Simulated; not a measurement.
Input (FCI/STO-3G):

Input:
```yaml
crystal:
  periodic: [false, false, false]
  atoms:
    - {symbol: B, position_ang: [-0.00000000, -0.00000000, -0.58802645]}
    - {symbol: N, position_ang: [0.00000000, 0.00000000, 0.67320420]}
    - {symbol: H, position_ang: [-0.00000000, -0.00000000, -1.77229712]}
basis:
  gaussian:
    orbitals: STO-3G
total_charge: -1
magnetization: {spin_polarized: false}
correlation: {method: fci, electrons: outside_noble_gas}
```

End of the output:

```
WARN dft: RAYON_NUM_THREADS=1 ignored (pool sized by the plan → 1); use --threads N
Functional definition: HF
integrals: 0.00 GiB planned
167 factors; integrals over basis functions are off by at most 3.8e-8 eV
mean field: 0.04 GiB planned
mean field evaluation 1: about -2133.5062 eV, gradient 2.4e1 eV
mean field evaluation 2: about -2133.5118 eV, gradient 2.4e1 eV
mean field evaluation 4: about -2135.6081 eV, gradient 2.5e0 eV
mean field evaluation 8: about -2135.6554 eV, gradient 2.7e-2 eV
mean field -2135.65535433 eV, -78.4838866723 hartree, gradient 2.5e-6 eV, S^2 0.000000; 0 other end points of the search recorded, 0 dependent functions left out; unrestricted orbitals would lower it
mean field evaluation 16: about -2135.6753 eV, gradient 2.4e-1 eV
2 core orbitals not correlated
reference -2135.65535433 eV, -78.4838866723 hartree; 5, 5 occupied and 4, 4 virtual orbitals, 167 factors
configuration interaction: 0.03 GiB planned
state -2139.96137802 eV, -78.6421301242 hartree
Total energy: -2139.96137802 eV, -78.6421301242 hartree
```
